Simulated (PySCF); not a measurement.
PySCF job for 1-butanol (C₄H₁₀O), SMILES CCCCO, ωB97X/def2-TZVP. Geometry optimised at PBE0-D3(BJ)/def2-SVP. The values are those of a single conformer.

```python
import numpy as np
from pyscf import gto, scf, dft, lo
from pyscf.data import radii
from pyscf.prop.polarizability import rks as pol

mol = gto.M(
    atom='''
    C    -0.29079859   -2.50427003    0.00000000
    C     0.52337187   -1.22038658    0.00000000
    C    -0.33658401    0.03420642   -0.00000000
    C     0.46632146    1.31654977   -0.00000000
    O    -0.42233987    2.40238667    0.00000000
    H    -0.94132900   -2.56358411    0.88725752
    H     0.35489469   -3.39548762    0.00000000
    H    -0.94132899   -2.56358412   -0.88725753
    H     1.19064218   -1.20675716   -0.88033834
    H     1.19064217   -1.20675716    0.88033835
    H    -1.00049381    0.04187551   -0.88171143
    H    -1.00049382    0.04187552    0.88171142
    H     1.13077611    1.33076600   -0.88950980
    H     1.13077610    1.33076599    0.88950980
    H     0.09076891    3.21519635   -0.00000000
    ''',
    basis='def2-TZVP',
    charge=0,
    spin=0,
    symmetry=True,
    max_memory=1600,
    verbose=4,
)
mf = dft.RKS(mol, xc='wb97x').density_fit(auxbasis='def2-universal-jkfit')
mf.grids.level = 3
mf.conv_tol = 1e-10
mf.max_cycle = 100
mf.kernel()
mf.analyze()

# [left out here: the lines that compute and print the populations, bond orders and multipoles]
```

Program output:

```
[...]
MO #179 (A' #113), energy= 4.00531693732855 occ= 0
MO #180 (A' #114), energy= 4.0198078766896 occ= 0
MO #181 (A" #67), energy= 4.05047882610892 occ= 0
MO #182 (A' #115), energy= 4.12675516376824 occ= 0
MO #183 (A' #116), energy= 4.18465901249245 occ= 0
MO #184 (A' #117), energy= 4.21331683547206 occ= 0
MO #185 (A' #118), energy= 4.29211173842861 occ= 0
MO #186 (A" #68), energy= 4.33945648679652 occ= 0
MO #187 (A' #119), energy= 4.39957320650588 occ= 0
MO #188 (A' #120), energy= 4.47461924544102 occ= 0
MO #189 (A" #69), energy= 4.54830502018276 occ= 0
MO #190 (A' #121), energy= 4.62354956637832 occ= 0
MO #191 (A" #70), energy= 4.64768196338696 occ= 0
MO #192 (A' #122), energy= 4.65804372648746 occ= 0
MO #193 (A" #71), energy= 4.67703605964697 occ= 0
MO #194 (A' #123), energy= 4.75831282185561 occ= 0
MO #195 (A' #124), energy= 4.78180889436803 occ= 0
MO #196 (A' #125), energy= 4.84493879778177 occ= 0
MO #197 (A' #126), energy= 5.05681166418067 occ= 0
MO #198 (A' #127), energy= 5.14541078433057 occ= 0
MO #199 (A" #72), energy= 5.38297928985719 occ= 0
MO #200 (A' #128), energy= 5.50024255725103 occ= 0
MO #201 (A" #73), energy= 5.57901419736993 occ= 0
MO #202 (A" #74), energy= 5.86444836880948 occ= 0
MO #203 (A' #129), energy= 5.8942110618195 occ= 0
MO #204 (A' #130), energy= 6.03459745339548 occ= 0
MO #205 (A' #131), energy= 6.39564399000593 occ= 0
MO #206 (A" #75), energy= 6.56065336354154 occ= 0
MO #207 (A' #132), energy= 6.79833915101379 occ= 0
MO #208 (A" #76), energy= 6.8377801592427 occ= 0
MO #209 (A' #133), energy= 7.07685704367163 occ= 0
MO #210 (A' #134), energy= 7.2760963947555 occ= 0
MO #211 (A' #135), energy= 22.3431625837098 occ= 0
MO #212 (A' #136), energy= 22.4436896593256 occ= 0
MO #213 (A' #137), energy= 22.5227746888092 occ= 0
MO #214 (A' #138), energy= 22.5571006348487 occ= 0
MO #215 (A' #139), energy= 43.8210215659117 occ= 0
 ** Mulliken pop on meta-lowdin orthogonal AOs  **
 ** Mulliken pop  **
pop of  0 C 1s            1.99991
pop of  0 C 2s            1.01949
pop of  0 C 3s            0.00187
pop of  0 C 4s            0.00061
pop of  0 C 5s            0.00001
pop of  0 C 2px           1.09758
pop of  0 C 2py           1.06170
pop of  0 C 2pz           1.12489
pop of  0 C 3px           0.00200
pop of  0 C 3py           0.00235
pop of  0 C 3pz           0.00184
pop of  0 C 4px           0.00020
pop of  0 C 4py           0.00027
pop of  0 C 4pz           0.00016
pop of  0 C 3dxy          0.00143
pop of  0 C 3dyz          0.00003
pop of  0 C 3dz^2         0.00102
pop of  0 C 3dxz          0.00144
pop of  0 C 3dx2-y2       0.00042
pop of  0 C 4dxy          0.00020
pop of  0 C 4dyz          0.00009
pop of  0 C 4dz^2         0.00010
pop of  0 C 4dxz          0.00024
pop of  0 C 4dx2-y2       0.00017
pop of  0 C 4f-3          0.00003
pop of  0 C 4f-2          0.00001
pop of  0 C 4f-1          0.00002
pop of  0 C 4f+0          0.00001
pop of  0 C 4f+1          0.00114
pop of  0 C 4f+2          0.00007
pop of  0 C 4f+3          0.00061
pop of  1 C 1s            1.99991
pop of  1 C 2s            0.99187
pop of  1 C 3s            0.00179
pop of  1 C 4s            0.00033
pop of  1 C 5s            0.00001
pop of  1 C 2px           1.05610
pop of  1 C 2py           1.00310
pop of  1 C 2pz           1.10923
pop of  1 C 3px           0.00201
pop of  1 C 3py           0.00222
pop of  1 C 3pz           0.00191
pop of  1 C 4px           0.00029
pop of  1 C 4py           0.00023
pop of  1 C 4pz           0.00024
pop of  1 C 3dxy          0.00126
pop of  1 C 3dyz          0.00009
pop of  1 C 3dz^2         0.00103
pop of  1 C 3dxz          0.00146
pop of  1 C 3dx2-y2       0.00035
pop of  1 C 4dxy          0.00021
pop of  1 C 4dyz          0.00019
pop of  1 C 4dz^2         0.00010
pop of  1 C 4dxz          0.00029
pop of  1 C 4dx2-y2       0.00033
pop of  1 C 4f-3          0.00003
pop of  1 C 4f-2          0.00001
pop of  1 C 4f-1          0.00003
pop of  1 C 4f+0          0.00003
pop of  1 C 4f+1          0.00102
pop of  1 C 4f+2          0.00013
pop of  1 C 4f+3          0.00050
pop of  2 C 1s            1.99991
pop of  2 C 2s            0.99782
pop of  2 C 3s            0.00192
pop of  2 C 4s            0.00056
pop of  2 C 5s            0.00003
pop of  2 C 2px           1.05593
pop of  2 C 2py           0.99354
pop of  2 C 2pz           1.11923
pop of  2 C 3px           0.00249
pop of  2 C 3py           0.00355
pop of  2 C 3pz           0.00201
pop of  2 C 4px           0.00032
pop of  2 C 4py           0.00032
pop of  2 C 4pz           0.00034
pop of  2 C 3dxy          0.00165
pop of  2 C 3dyz          0.00002
pop of  2 C 3dz^2         0.00117
pop of  2 C 3dxz          0.00151
pop of  2 C 3dx2-y2       0.00025
pop of  2 C 4dxy          0.00023
pop of  2 C 4dyz          0.00023
pop of  2 C 4dz^2         0.00012
pop of  2 C 4dxz          0.00034
pop of  2 C 4dx2-y2       0.00043
pop of  2 C 4f-3          0.00005
pop of  2 C 4f-2          0.00004
pop of  2 C 4f-1          0.00003
pop of  2 C 4f+0          0.00003
pop of  2 C 4f+1          0.00107
pop of  2 C 4f+2          0.00018
pop of  2 C 4f+3          0.00055
pop of  3 C 1s            1.99992
pop of  3 C 2s            0.98200
pop of  3 C 3s            0.00321
pop of  3 C 4s            0.00045
pop of  3 C 5s            0.00006
pop of  3 C 2px           0.96838
pop of  3 C 2py           0.87861
pop of  3 C 2pz           1.10966
pop of  3 C 3px           0.00495
pop of  3 C 3py           0.00337
pop of  3 C 3pz           0.00404
pop of  3 C 4px           0.00034
pop of  3 C 4py           0.00054
pop of  3 C 4pz           0.00023
pop of  3 C 3dxy          0.00223
pop of  3 C 3dyz          0.00260
pop of  3 C 3dz^2         0.00145
pop of  3 C 3dxz          0.00264
pop of  3 C 3dx2-y2       0.00158
pop of  3 C 4dxy          0.00031
pop of  3 C 4dyz          0.00018
pop of  3 C 4dz^2         0.00008
pop of  3 C 4dxz          0.00020
pop of  3 C 4dx2-y2       0.00023
pop of  3 C 4f-3          0.00010
pop of  3 C 4f-2          0.00003
pop of  3 C 4f-1          0.00010
pop of  3 C 4f+0          0.00008
pop of  3 C 4f+1          0.00114
pop of  3 C 4f+2          0.00008
pop of  3 C 4f+3          0.00054
pop of  4 O 1s            1.99995
pop of  4 O 2s            1.62410
pop of  4 O 3s            0.00539
pop of  4 O 4s            0.00073
pop of  4 O 5s            0.00003
pop of  4 O 2px           1.64193
pop of  4 O 2py           1.29187
pop of  4 O 2pz           1.94738
pop of  4 O 3px           0.00320
pop of  4 O 3py           0.00582
pop of  4 O 3pz           0.00832
pop of  4 O 4px           0.00036
pop of  4 O 4py           0.00014
pop of  4 O 4pz           0.00016
pop of  4 O 3dxy          0.00508
pop of  4 O 3dyz          0.00005
pop of  4 O 3dz^2         0.00326
pop of  4 O 3dxz          0.00196
pop of  4 O 3dx2-y2       0.00118
pop of  4 O 4dxy          0.00016
pop of  4 O 4dyz          0.00003
pop of  4 O 4dz^2         0.00029
pop of  4 O 4dxz          0.00009
pop of  4 O 4dx2-y2       0.00007
pop of  4 O 4f-3          0.00002
pop of  4 O 4f-2          0.00000
pop of  4 O 4f-1          0.00024
pop of  4 O 4f+0          0.00015
pop of  4 O 4f+1          0.00020
pop of  4 O 4f+2          0.00003
pop of  4 O 4f+3          0.00040
pop of  5 H 1s            0.88995
pop of  5 H 2s            0.00336
pop of  5 H 3s            0.00202
pop of  5 H 2px           0.00032
pop of  5 H 2py           0.00003
pop of  5 H 2pz           0.00052
pop of  6 H 1s            0.88604
pop of  6 H 2s            0.00360
pop of  6 H 3s            0.00202
pop of  6 H 2px           0.00026
pop of  6 H 2py           0.00056
pop of  6 H 2pz           0.00003
pop of  7 H 1s            0.88995
pop of  7 H 2s            0.00336
pop of  7 H 3s            0.00202
pop of  7 H 2px           0.00032
pop of  7 H 2py           0.00003
pop of  7 H 2pz           0.00052
pop of  8 H 1s            0.90105
pop of  8 H 2s            0.00338
pop of  8 H 3s            0.00201
pop of  8 H 2px           0.00035
pop of  8 H 2py           0.00006
pop of  8 H 2pz           0.00052
pop of  9 H 1s            0.90105
pop of  9 H 2s            0.00338
pop of  9 H 3s            0.00201
pop of  9 H 2px           0.00035
pop of  9 H 2py           0.00006
pop of  9 H 2pz           0.00052
pop of  10 H 1s           0.89275
pop of  10 H 2s           0.00390
pop of  10 H 3s           0.00215
pop of  10 H 2px          0.00038
pop of  10 H 2py          0.00004
pop of  10 H 2pz          0.00049
pop of  11 H 1s           0.89275
pop of  11 H 2s           0.00390
pop of  11 H 3s           0.00215
pop of  11 H 2px          0.00038
pop of  11 H 2py          0.00004
pop of  11 H 2pz          0.00049
pop of  12 H 1s           0.91469
pop of  12 H 2s           0.00362
pop of  12 H 3s           0.00223
pop of  12 H 2px          0.00038
pop of  12 H 2py          0.00021
pop of  12 H 2pz          0.00073
pop of  13 H 1s           0.91469
pop of  13 H 2s           0.00362
pop of  13 H 3s           0.00223
pop of  13 H 2px          0.00038
pop of  13 H 2py          0.00021
pop of  13 H 2pz          0.00073
pop of  14 H 1s           0.64525
pop of  14 H 2s           0.00818
pop of  14 H 3s           0.00607
pop of  14 H 2px          0.00098
pop of  14 H 2py          0.00070
pop of  14 H 2pz          0.00207
 [note: PySCF takes these on meta-Lowdin orbitals]
 ** Mulliken atomic charges  **
charge of    0C =     -0.31992
charge of    1C =     -0.17629
charge of    2C =     -0.18586
charge of    3C =      0.03067
charge of    4O =     -0.54260
charge of    5H =      0.10380
charge of    6H =      0.10750
charge of    7H =      0.10380
charge of    8H =      0.09264
charge of    9H =      0.09264
charge of   10H =      0.10029
charge of   11H =      0.10029
charge of   12H =      0.07815
charge of   13H =      0.07815
charge of   14H =      0.33675
Dipole moment(X, Y, Z, Debye):  1.54974,  0.16361, -0.00000
Mulliken charges [-0.3425 -0.1815 -0.1651 -0.028  -0.4549  0.1096  0.1188  0.1096  0.0896
  0.0896  0.0969  0.0969  0.0754  0.0754  0.3101] spin [0. 0. 0. 0. 0. 0. 0. 0. 0. 0. 0. 0. 0. 0. 0.]
lowdin charges [-0.3146 -0.299  -0.277  -0.3709 -0.0328  0.1192  0.1187  0.1192  0.1331
  0.1331  0.1384  0.1384  0.1122  0.1122  0.1698] spin [0. 0. 0. 0. 0. 0. 0. 0. 0. 0. 0. 0. 0. 0. 0.]
meta_lowdin charges [-0.3199 -0.1763 -0.1859  0.0307 -0.5426  0.1038  0.1075  0.1038  0.0926
  0.0926  0.1003  0.1003  0.0781  0.0781  0.3367] spin [0. 0. 0. 0. 0. 0. 0. 0. 0. 0. 0. 0. 0. 0. 0.]
IAO charges [-0.4022 -0.2366 -0.245  -0.0197 -0.5659  0.132   0.1364  0.132   0.1213
  0.1213  0.1298  0.1298  0.1045  0.1045  0.3575] spin [0. 0. 0. 0. 0. 0. 0. 0. 0. 0. 0. 0. 0. 0. 0.]
bond order C1-C2: Mayer 0.976, Wiberg (Lowdin) 1.296
bond order C1-C3: Mayer -0.007, Wiberg (Lowdin) 0.151
bond order C2-C3: Mayer 0.962, Wiberg (Lowdin) 1.221
bond order C2-C4: Mayer 0.005, Wiberg (Lowdin) 0.152
bond order C3-C4: Mayer 0.987, Wiberg (Lowdin) 1.248
bond order C3-O5: Mayer -0.075, Wiberg (Lowdin) 0.125
bond order C4-O5: Mayer 1.080, Wiberg (Lowdin) 1.604
bond order C1-H6: Mayer 0.981, Wiberg (Lowdin) 0.906
bond order C1-H7: Mayer 0.986, Wiberg (Lowdin) 0.909
bond order C1-H8: Mayer 0.981, Wiberg (Lowdin) 0.906
bond order C2-H9: Mayer 0.972, Wiberg (Lowdin) 0.846
bond order C2-H10: Mayer 0.972, Wiberg (Lowdin) 0.846
bond order C3-H11: Mayer 0.967, Wiberg (Lowdin) 0.839
bond order C3-H12: Mayer 0.967, Wiberg (Lowdin) 0.839
bond order C4-H13: Mayer 0.970, Wiberg (Lowdin) 0.879
bond order C4-H14: Mayer 0.970, Wiberg (Lowdin) 0.879
bond order C4-H15: Mayer 0.012, Wiberg (Lowdin) 0.103
bond order O5-H15: Mayer 0.900, Wiberg (Lowdin) 1.027
dipole / D [ 1.5497  0.1636 -0.    ] traceless quadrupole (Buckingham) / D A [[-2.8351  5.9306 -0.    ]
 [ 5.9306  3.7899  0.    ]
 [-0.      0.     -0.9547]]
ESP charges [-0.4292  0.1171  0.0928  0.1715 -0.6748  0.0964  0.1164  0.0964 -0.0127
 -0.0127  0.0172  0.0172 -0.0126 -0.0126  0.4293]
Isotropic polarizability 54.5775901185
Polarizability anisotropy 12.719624925
```

The calculation finished and met its thresholds.
